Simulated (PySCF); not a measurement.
## Correlation energy of Cu⁺ (copper, charge +1)

[Ar] 3d9 4p1, one real determinant (an excited configuration). All numbers are calculated (PySCF 2.14, the spin-free X2C one-electron Hamiltonian (Gaussian nucleus), in x2c-TZVPPall with one added diffuse shell each of s, p, d, f type (7s6p5d3f1g, 80 functions)). Frozen: [Ne]; 18 electrons correlated.

```tsv
level	correlation energy (mhartree)
CCSD	-623.98
(T)	-12.87
CCSD(T)	-636.85
```

Diagnostics: T1 = 0.012, D1 = 0.0411, largest double amplitude 0.021.

The real determinant used has ⟨L²⟩ near 8 against 12 for a pure F term, so it mixes terms.

Cost of the coupled-cluster step: about 90 core-seconds, for 18 correlated electrons.

Iterations:

```
CC2 = 0
CCSD nocc = (np.int64(10), np.int64(8)), nmo = (75, 75)
frozen orbitals [[0, 1, 2, 3, 4], [0, 1, 2, 3, 4]]
max_cycle = 100
direct = 0
conv_tol = 1e-08
conv_tol_normt = 1e-06
diis_space = 8
diis_start_cycle = 0
Init t2, MP2 energy = -0.672186925721868
Init E_corr(UCCSD) = -0.67218692573205
cycle = 1  E_corr(UCCSD) = -0.599707668445255  dE = 0.0724792573  norm(t1,t2) = 0.0974897
cycle = 2  E_corr(UCCSD) = -0.629507650113538  dE = -0.0297999817  norm(t1,t2) = 0.0424675
cycle = 3  E_corr(UCCSD) = -0.623552164508406  dE = 0.00595548561  norm(t1,t2) = 0.0247592
cycle = 4  E_corr(UCCSD) = -0.623398624479342  dE = 0.000153540029  norm(t1,t2) = 0.00562327
cycle = 5  E_corr(UCCSD) = -0.623925121903527  dE = -0.000526497424  norm(t1,t2) = 0.00239183
cycle = 6  E_corr(UCCSD) = -0.624012099129931  dE = -8.69772264e-05  norm(t1,t2) = 0.00170343
cycle = 7  E_corr(UCCSD) = -0.6238722846238  dE = 0.000139814506  norm(t1,t2) = 0.0012801
cycle = 8  E_corr(UCCSD) = -0.623970313005874  dE = -9.80283821e-05  norm(t1,t2) = 0.000678119
cycle = 9  E_corr(UCCSD) = -0.623985194620329  dE = -1.48816145e-05  norm(t1,t2) = 0.000408444
cycle = 10  E_corr(UCCSD) = -0.624006977451953  dE = -2.17828316e-05  norm(t1,t2) = 0.00114724
cycle = 11  E_corr(UCCSD) = -0.623974809551854  dE = 3.21679001e-05  norm(t1,t2) = 0.00018828
cycle = 12  E_corr(UCCSD) = -0.623980379481736  dE = -5.56992988e-06  norm(t1,t2) = 7.71129e-05
cycle = 13  E_corr(UCCSD) = -0.623977898819595  dE = 2.48066214e-06  norm(t1,t2) = 3.31745e-05
cycle = 14  E_corr(UCCSD) = -0.623978838843039  dE = -9.40023444e-07  norm(t1,t2) = 1.54441e-05
cycle = 15  E_corr(UCCSD) = -0.623980030641654  dE = -1.19179862e-06  norm(t1,t2) = 6.32378e-06
cycle = 16  E_corr(UCCSD) = -0.623979579729204  dE = 4.5091245e-07  norm(t1,t2) = 2.6643e-06
cycle = 17  E_corr(UCCSD) = -0.623979654911404  dE = -7.51822002e-08  norm(t1,t2) = 1.64676e-06
cycle = 18  E_corr(UCCSD) = -0.623979668579614  dE = -1.36682092e-08  norm(t1,t2) = 1.22083e-06
cycle = 19  E_corr(UCCSD) = -0.623979678650998  dE = -1.00713841e-08  norm(t1,t2) = 2.28149e-06
cycle = 20  E_corr(UCCSD) = -0.623979579850521  dE = 9.88004768e-08  norm(t1,t2) = 1.27341e-06
cycle = 21  E_corr(UCCSD) = -0.623979606212376  dE = -2.63618554e-08  norm(t1,t2) = 7.08303e-07
cycle = 22  E_corr(UCCSD) = -0.623979609255912  dE = -3.04353576e-09  norm(t1,t2) = 4.22901e-07
UCCSD converged
E(UCCSD) = -1653.296926419993  E_corr = -0.623979609255912
UCCSD(T) correction = -0.0128687148888091
```

The reference is one real determinant that mixes LS terms of this configuration.

This basis was not built for core-valence correlation, so the inner-shell part is incomplete.
